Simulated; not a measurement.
Reactions of CH$_{4}$FGaO$_{2}$ (`O[CH2][Ga]([OH])[F]`).

Gas-phase electronic energies from the program, PBE0-D4/def2-TZVP geometries. CCSD(T)/CBS is the MP2 limit (def2-TZVPP, def2-QZVPP) plus CCSD(T) − MP2 in def2-TZVPP, frozen cores. This one scheme is used for every species, atoms too. DFT in def2-TZVPP. B3LYP here is the variant with VWN-RPA as its local correlation; programs differ in this. Open shells (•) are unrestricted, without spin–orbit coupling. Spin–orbit coupling would lower the free atoms: a little for C, F, O; clearly for Ga. Bonds to Br, Ga are less sure, by a few kJ/mol each and by 10 to 20 or more in all where they break to atoms, as the def2 sets lack core-valence functions. Scalar relativity is left out up to krypton. One conformer a species, not always the lowest.

```json
{"reaction": "`O[CH2][Ga]([OH])[F]` + HBr → `[OH][Ga]([F])[Br]` + CH₃OH", "r2SCAN-D4 (kJ/mol)": "-139", "B3LYP-D4 (kJ/mol)": "-136", "PBE-D4 (kJ/mol)": "-127", "CCSD/CBS(def2) (kJ/mol)": "-141"}
{"reaction": "`O[CH2][Ga]([OH])[F]` → C• + F• + Ga• + 4 H• + 2 O•", "r2SCAN-D4 (kJ/mol)": "3252", "B3LYP-D4 (kJ/mol)": "3208", "PBE-D4 (kJ/mol)": "3317", "CCSD/CBS(def2) (kJ/mol)": "3201"}
{"reaction": "`O[CH2][Ga]([OH])[F]` + dimethylamine → `C[N](C)[Ga]([OH])[F]` + CH₃OH", "r2SCAN-D4 (kJ/mol)": "-55", "B3LYP-D4 (kJ/mol)": "-57", "PBE-D4 (kJ/mol)": "-47", "CCSD/CBS(def2) (kJ/mol)": "-64"}
{"reaction": "`O[CH2][Ga]([OH])[F]` + `NB(O)O` → `[OH][Ga]([OH])[F]` + `NB(O)CO`", "r2SCAN-D4 (kJ/mol)": "48", "B3LYP-D4 (kJ/mol)": "50", "PBE-D4 (kJ/mol)": "50", "CCSD/CBS(def2) (kJ/mol)": "44"}
{"reaction": "`O[CH2][Ga]([OH])[F]` → `[OH][Ga]([OH])[CH2]F`", "r2SCAN-D4 (kJ/mol)": "27", "B3LYP-D4 (kJ/mol)": "25", "PBE-D4 (kJ/mol)": "28", "CCSD/CBS(def2) (kJ/mol)": "23"}
{"reaction": "`O[CH2][Ga]([OH])[F]` + silanol → `OCO[SiH3]` + `[OH][GaH][F]`", "r2SCAN-D4 (kJ/mol)": "27", "B3LYP-D4 (kJ/mol)": "26", "PBE-D4 (kJ/mol)": "32", "CCSD/CBS(def2) (kJ/mol)": "31"}
{"reaction": "`O[CH2][Ga]([OH])[F]` + H₂S → `[OH][Ga]([F])[SH]` + CH₃OH", "r2SCAN-D4 (kJ/mol)": "-109", "B3LYP-D4 (kJ/mol)": "-107", "PBE-D4 (kJ/mol)": "-102", "CCSD/CBS(def2) (kJ/mol)": "-110"}
{"reaction": "`O[CH2][Ga]([OH])[F]` + `N[SiH2]F` → `[OH][Ga]([F])[F]` + `N[SiH2]CO`", "r2SCAN-D4 (kJ/mol)": "75", "B3LYP-D4 (kJ/mol)": "78", "PBE-D4 (kJ/mol)": "72", "CCSD/CBS(def2) (kJ/mol)": "82"}
{"reaction": "`O[CH2][Ga]([OH])[F]` + `NBO` → `OBNCO` + `[OH][GaH][F]`", "r2SCAN-D4 (kJ/mol)": "22", "B3LYP-D4 (kJ/mol)": "22", "PBE-D4 (kJ/mol)": "24", "CCSD/CBS(def2) (kJ/mol)": "22"}
{"reaction": "`O[CH2][Ga]([OH])[F]` + HCl → `[OH][Ga]([F])[Cl]` + CH₃OH", "r2SCAN-D4 (kJ/mol)": "-127", "B3LYP-D4 (kJ/mol)": "-125", "PBE-D4 (kJ/mol)": "-115", "CCSD/CBS(def2) (kJ/mol)": "-128"}
```

**Question.** Give the CCSD(T)/CBS values in the same order. (An estimate is asked.)

**Answer.** Computed: -138, 3261, -63, 44, 23, 32, -109, 81, 23, -125 kJ/mol.

Largest T1 diagnostic: 0.015, for `[OH][GaH][F]`.

Wall-clock times of runs on species here (2 to 13 atoms): PBE-D4/def2-TZVPP single point (22 runs), 0.2 to 16 s each on 2 to 4 threads, plus one NVIDIA H100 GPU for one of the runs; B3LYP-D4/def2-TZVPP single point (22 runs), 0.25 to 9.1 s each on 2 to 4 threads, plus one NVIDIA H100 GPU for one of the runs; r2SCAN-D4/def2-TZVPP single point (22 runs), 0.45 to 11 s each on 2 to 4 threads, plus one NVIDIA H100 GPU for one of the runs; MP2/def2-QZVPP single point (14 runs), 4.3 to 34 s each on 2 to 4 threads, plus one NVIDIA H100 GPU for one of the runs; CCSD(T)/def2-TZVPP single point (22 runs), 0.25 s to 7.9 min each on 2 to 4 threads, plus one NVIDIA H100 GPU for 4 of the runs; PBE0-D4/def2-TZVP vibrational analysis (17 runs), 1.5 s to 3.1 min each on 2 to 4 threads. They ran on various AMD EPYC and Arm Neoverse processors (where recorded). Some hosts and some GPUs were shared, and the program was a development build.
